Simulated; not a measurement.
Coulomb parameter of the 5f shell of the einsteinium ion Es2+ in the model configuration [Rn] 5f9 6d2, as a second difference U = [E(n + 0.5) + E(n - 0.5) - 2 E(n)] / (0.5)^2 with all orbitals relaxed. "Bare": the charge of the atom changes with n. "Screened": the 6d shell takes up the change at fixed total charge, which measures U(5f,5f) + U(6d,6d) - 2 U(5f,6d). Method: scalar-relativistic Kohn-Sham, r2SCAN, spin-unpolarised, spherical densities, finite nucleus; meta-GGA in the generalised Kohn-Sham scheme; Fermi nuclear charge, rms radius 5.85 fm (estimated from 0.836 A^(1/3) + 0.57 fm); computed with a radial shooting solver on a logarithmic mesh with Libxc functionals.

[
 {"case": "start", "configuration": "[Rn] 5f9 6d2", "E - E(n) (eV)": "0.000"},
 {"case": "bare +0.5", "configuration": "[Rn] 5f9.5 6d2", "E - E(n) (eV)": "-12.247"},
 {"case": "bare -0.5", "configuration": "[Rn] 5f8.5 6d2", "E - E(n) (eV)": "15.893"},
 {"case": "screened +0.5", "configuration": "[Rn] 5f9.5 6d1.5", "E - E(n) (eV)": "-5.775"},
 {"case": "screened -0.5", "configuration": "[Rn] 5f8.5 6d2.5", "E - E(n) (eV)": "6.569"}
]

U(bare) = 14.582 eV, U(screened by 6d) = 3.175 eV, against the Slater integral F0(5f,5f) = 23.231 eV with frozen orbitals.

Timing: 5 timed runs behind this took 0.13 to 0.14 s of wall time each (median 0.13 s), on one thread (processor not recorded).
